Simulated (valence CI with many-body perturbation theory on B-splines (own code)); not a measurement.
**E1 line list for Bh XCIII**

Calculated by configuration interaction combined with many-body perturbation theory (CI+MBPT): five valence electrons over a frozen Dirac-Fock core [Ne], a basis of 9 s, 9 p, 8 d, 6 f, 3 g, 1 h functions for each j, with the one-electron correlation potential Σ1, the two-electron term Σ2, the three-electron term Σ3, Breit, model QED; selected CI, second order for the rest (own B-spline code, finite nucleus).

No measured spectrum was set against this ion. As an estimate, large intervals hold to a few tenths of a per cent, small ones and those within an open d or f shell to about a per cent. Among the levels kept, up to 620 cm⁻¹ of a level comes from second order outside the variational space, and about a tenth of that is noise between levels of different J, which matters for small intervals.

Lines 51 to 100 of 224 in falling wavelength, among levels below 267.23 Ry, chosen from the strongest by gf and those to the six lowest levels. Wavelengths and rates use the calculated energies. Electric multipoles are in the length gauge, E1 and E2 with the static RPA response of the core. Weak lines are less certain than strong ones. Lines between different terms over intervals too small for the method are left out, as are lines whose strength nearly cancels. The highest levels of a list are the least certain.

Levels are named by their leading jj configuration (3d3/2^4 stands for four electrons in 3d with j = 3/2), which in mixed levels can hold well under half, so a name can repeat and another be missing. Letters in brackets count levels of one name in rising energy.

| λ vac (Å) | Upper | Lower | A (s⁻¹) | S (a.u.) |
| --- | --- | --- | --- | --- |
| 34.85 | (3s^2 3p1/2 3d3/2^2) J=5/2 | (3s^2 3p1/2 3p3/2 3d3/2) J=3/2 [b] | 1.47e+10 | 1.85e-03 |
| 34.75 | (3s 3p1/2^2 3p3/2 3d3/2) J=3/2 [b] | (3s^2 3p1/2 3p3/2 3d3/2) J=1/2 [b] | 5.09e+10 | 4.22e-03 |
| 34.68 | (3s^2 3p1/2 3d3/2 3d5/2) J=9/2 | (3s^2 3p1/2 3p3/2 3d5/2) J=7/2 [b] | 6.83e+09 | 1.41e-03 |
| 34.54 | (3s^2 3p1/2 3d3/2 3d5/2) J=5/2 [b] | (3s^2 3p1/2 3p3/2 3d5/2) J=5/2 [b] | 1.06e+10 | 1.29e-03 |
| 34.51 | (3s 3p1/2^2 3d3/2^2) J=5/2 | (3s^2 3p1/2 3d3/2^2) J=5/2 | 4.82e+10 | 5.87e-03 |
| 34.42 | (3s 3p1/2^2 3d3/2^2) J=5/2 | (3s 3p1/2^2 3p3/2 3d3/2) J=3/2 [b] | 5.69e+10 | 6.87e-03 |
| 34.36 | (3s^2 3p1/2 3p3/2 3d3/2) J=3/2 [b] | (3s^2 3p1/2 3p3/2^2) J=5/2 | 9.32e+10 | 7.47e-03 |
| 34.16 | (3s 3p1/2^2 3p3/2 3d5/2) J=7/2 [a] | (3s^2 3p1/2 3p3/2 3d5/2) J=7/2 [a] | 1.34e+10 | 2.10e-03 |
| 34.09 | (3s 3p1/2^2 3p3/2 3d5/2) J=7/2 [b] | (3s^2 3p1/2 3p3/2 3d5/2) J=9/2 | 9.83e+10 | 1.54e-02 |
| 34.05 | (3s^2 3p1/2 3p3/2 3d3/2) J=5/2 [a] | (3s^2 3p1/2 3p3/2^2) J=3/2 | 2.24e+09 | 2.62e-04 |
| 33.93 | (3s^2 3p1/2 3p3/2 3d3/2) J=7/2 | (3s^2 3p1/2 3p3/2^2) J=5/2 | 7.10e+09 | 1.09e-03 |
| 33.84 | (3s^2 3p1/2 3p3/2 3d3/2) J=1/2 [a] | (3s^2 3p1/2 3p3/2^2) J=3/2 | 1.25e+09 | 4.78e-05 |
| 33.75 | (3s 3p1/2^2 3p3/2 3d3/2) J=3/2 [b] | (3s^2 3p1/2 3p3/2 3d3/2) J=5/2 [a] | 5.89e+10 | 4.47e-03 |
| 33.66 | (3s^2 3p1/2 3d3/2^2) J=5/2 | (3s^2 3p1/2 3p3/2 3d3/2) J=5/2 [a] | 1.16e+10 | 1.31e-03 |
| 33.55 | (3s 3p1/2^2 3p3/2 3d3/2) J=3/2 [a] | (3s 3p1/2^2 3p3/2^2) J=5/2 | 4.55e+10 | 3.39e-03 |
| 33.29 | (3s^2 3p1/2 3d3/2 3d5/2) J=5/2 [a] | (3s^2 3p1/2 3p3/2 3d5/2) J=3/2 [a] | 1.49e+10 | 1.63e-03 |
| 33.29 | (3s^2 3p1/2^2 3d3/2) J=3/2 | (3s^2 3p1/2^2 3p3/2) J=3/2 | 3.07e+10 | 2.24e-03 |
| 33.08 | (3s^2 3p1/2 3p3/2 3d3/2) J=1/2 [b] | (3s^2 3p1/2 3p3/2^2) J=3/2 | 1.52e+10 | 5.43e-04 |
| 33.04 | (3s 3p1/2^2 3d3/2^2) J=1/2 | (3s 3p1/2^2 3p3/2 3d3/2) J=1/2 [b] | 8.62e+10 | 3.07e-03 |
| 32.98 | (3s 3p1/2^2 3p3/2 3d3/2) J=1/2 [b] | (3s^2 3p1/2 3p3/2 3d3/2) J=3/2 [b] | 1.54e+11 | 5.44e-03 |
| 32.91 | (3s^2 3p1/2 3p3/2 3d3/2) J=3/2 [b] | (3s^2 3p1/2 3p3/2^2) J=3/2 | 1.13e+09 | 7.97e-05 |
| 32.85 | (3s^2 3p1/2 3d3/2^2) J=1/2 | (3s^2 3p1/2 3p3/2 3d3/2) J=1/2 [c] | 4.69e+10 | 1.64e-03 |
| 32.78 | (3s 3p1/2^2 3p3/2 3d3/2) J=3/2 [b] | (3s^2 3p1/2 3p3/2 3d3/2) J=3/2 [a] | 1.52e+10 | 1.05e-03 |
| 32.64 | (3s 3p1/2^2 3p3/2 3d5/2) J=3/2 [b] | (3s^2 3p1/2 3p3/2 3d5/2) J=5/2 [a] | 2.19e+10 | 1.50e-03 |
| 32.48 | (3s 3p1/2^2 3p3/2 3d5/2) J=7/2 [b] | (3s^2 3p1/2 3p3/2 3d5/2) J=7/2 [a] | 4.30e+10 | 5.82e-03 |
| 32.47 | (3s 3p1/2^2 3d3/2^2) J=3/2 | (3s 3p1/2^2 3p3/2 3d3/2) J=3/2 [a] | 3.74e+10 | 2.52e-03 |
| 32.38 | (3s 3p1/2^2 3d3/2^2) J=5/2 | (3s 3p1/2^2 3p3/2 3d3/2) J=7/2 | 2.27e+10 | 2.28e-03 |
| 32.29 | (3s^2 3p1/2 3d3/2 3d5/2) J=3/2 [a] | (3s^2 3p1/2 3p3/2 3d5/2) J=5/2 [a] | 1.77e+10 | 1.18e-03 |
| 32.15 | (3s 3p1/2^2 3p3/2 3d3/2) J=7/2 | (3s 3p1/2^2 3p3/2^2) J=5/2 | 1.65e+10 | 2.17e-03 |
| 31.29 | (3s 3p1/2^2 3d3/2^2) J=1/2 | (3s 3p1/2^2 3p3/2 3d3/2) J=3/2 [b] | 3.50e+10 | 1.06e-03 |
| 31.28 | (3s 3p1/2^2 3p3/2 3d3/2) J=5/2 [b] | (3s^2 3p1/2 3p3/2 3d3/2) J=7/2 | 4.45e+10 | 4.03e-03 |
| 31.25 | (3s^2 3p1/2 3d3/2 3d5/2) J=7/2 [a] | (3s^2 3p1/2 3p3/2 3d5/2) J=7/2 [a] | 1.07e+10 | 1.29e-03 |
| 31.17 | (3s^2 3p1/2 3d3/2 3d5/2) J=9/2 | (3s^2 3p1/2 3p3/2 3d5/2) J=9/2 | 3.55e+10 | 5.30e-03 |
| 30.89 | (3s 3p1/2^2 3d3/2^2) J=5/2 | (3s 3p1/2^2 3p3/2 3d3/2) J=5/2 [a] | 1.69e+10 | 1.48e-03 |
| 29.99 | (3s^2 3p1/2 3d3/2^2) J=3/2 | (3s^2 3p1/2 3p3/2 3d3/2) J=5/2 [b] | 2.76e+10 | 1.47e-03 |
| 29.98 | (3s 3p1/2^2 3p3/2 3d3/2) J=5/2 [b] | (3s^2 3p1/2 3p3/2 3d3/2) J=5/2 [a] | 1.62e+10 | 1.30e-03 |
| 29.45 | (3s^2 3p1/2 3p3/2 3d3/2) J=1/2 [c] | (3s^2 3p1/2 3p3/2^2) J=1/2 | 1.02e+10 | 2.58e-04 |
| 29.40 | (3s^2 3p1/2 3p3/2 3d3/2) J=5/2 [b] | (3s^2 3p1/2 3p3/2^2) J=5/2 | 9.05e+09 | 6.81e-04 |
| 28.88 | (3s^2 3p1/2 3p3/2 3d3/2) J=3/2 [c] | (3s^2 3p1/2 3p3/2^2) J=1/2 | 4.02e+09 | 1.91e-04 |
| 28.82 | (3s^2 3p1/2 3d3/2 3d5/2) J=5/2 [c] | (3s^2 3p1/2 3p3/2 3d5/2) J=7/2 [b] | 1.60e+10 | 1.13e-03 |
| 28.34 | (3s^2 3p1/2 3p3/2 3d3/2) J=5/2 [b] | (3s^2 3p1/2 3p3/2^2) J=3/2 | 2.17e+09 | 1.46e-04 |
| 27.23 | (3s^2 3p1/2 3p3/2 3d3/2) J=3/2 [c] | (3s^2 3p1/2 3p3/2^2) J=5/2 | 1.97e+10 | 7.84e-04 |
| 26.78 | (3s^2 3p1/2 3p3/2 3d3/2) J=1/2 [c] | (3s^2 3p1/2 3p3/2^2) J=3/2 | 2.13e+10 | 4.03e-04 |
| 26.31 | (3s^2 3p1/2 3p3/2 3d3/2) J=3/2 [c] | (3s^2 3p1/2 3p3/2^2) J=3/2 | 2.40e+09 | 8.63e-05 |
| 26.30 | (3s^2 3p1/2 3d3/2 3d5/2) J=7/2 [b] | (3s^2 3p1/2 3p3/2 3d5/2) J=9/2 | 1.38e+10 | 9.87e-04 |
| 17.54 | (3s 3p1/2^2 3p3/2 3d5/2) J=3/2 [a] | (3s^2 3p1/2 3p3/2 3d3/2) J=3/2 [c] | 1.52e+11 | 1.62e-03 |
| 17.34 | (3s 3p1/2^2 3p3/2 3d5/2) J=3/2 [a] | (3s^2 3p1/2 3p3/2 3d3/2) J=1/2 [c] | 8.46e+10 | 8.71e-04 |
| 16.92 | (3s 3p1/2^2 3p3/2 3d5/2) J=7/2 [a] | (3s^2 3p1/2 3p3/2 3d3/2) J=5/2 [b] | 9.33e+10 | 1.79e-03 |
| 16.62 | (3s^2 3p1/2 3d3/2 3d5/2) J=5/2 [b] | (3s^2 3p1/2 3p3/2 3d3/2) J=3/2 [c] | 8.73e+10 | 1.19e-03 |
| 16.54 | (3s 3p1/2^2 3p3/2 3d5/2) J=1/2 | (3s^2 3p1/2 3p3/2 3d3/2) J=1/2 [c] | 2.18e+11 | 9.75e-04 |

Run time: the run behind this needed 2.8 min of wall time on one thread of Arm Neoverse V1. The host was shared with other jobs.
